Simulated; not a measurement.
All-electron atom: Fr V in [Hg] 6p3. Calculated with a radial shooting solver on a logarithmic mesh with Libxc functionals: scalar-relativistic Kohn-Sham, SOGGA, spin-polarised, spherical densities, finite nucleus; open shells are filled with parallel spins first (spin-orbit coupling, left out, can overturn this in heavy ions); Fermi nuclear charge, rms radius 5.6951 fm.

Unscreened Slater integrals over Kohn-Sham orbitals (cm^-1). They are taken over the spin-up orbitals. Empty in this configuration: 5f.

integral    value
F0(6p,6p)   98558
F2(6p,6p)   54638
F0(6p,6s)  106170
G1(6p,6s)   67881
F0(6p,5d)  118920
F2(6p,5d)   41089
G1(6p,5d)   13792
G3(6p,5d)   12763
F0(6p,5p)  122090
F2(6p,5p)   34246
G0(6p,5p)  6077.5
G2(6p,5p)  8365.8
F0(6p,5f)  101090
F2(6p,5f)   51026
G2(6p,5f)   42298
G4(6p,5f)   30079
F0(6s,6s)  117040
F0(6s,5d)  137050
G2(6s,5d)   26088
F0(6s,5p)  141770
G1(6s,5p)   12244
F0(6s,5f)  110800
G3(6s,5f)   40972
F0(5d,5d)  191820
F2(5d,5d)  101540
F4(5d,5d)   68706
F0(5d,5p)  208900
F2(5d,5p)  108200
G1(5d,5p)  133890
G3(5d,5p)   84070
F0(5d,5f)  130620
F2(5d,5f)   54389
F4(5d,5f)   32770
G1(5d,5f)   58329
G3(5d,5f)   35409
G5(5d,5f)   24997
F0(5p,5p)  232730
F2(5p,5p)  125720
F0(5p,5f)  135190
F2(5p,5f)   47771
G2(5p,5f)   31328
G4(5p,5f)   21137
F0(5f,5f)  105680
F2(5f,5f)   52537
F4(5f,5f)   33826
F6(5f,5f)   24614

Derived for the open shells (J is the average intra-shell exchange parameter used in DFT+U). 6p: J = F2/5 = 10930 cm^-1.

Cost: the run behind this took 0.44 s (wall time) on one thread of Arm Neoverse N1. The host was shared, so the time is rough.
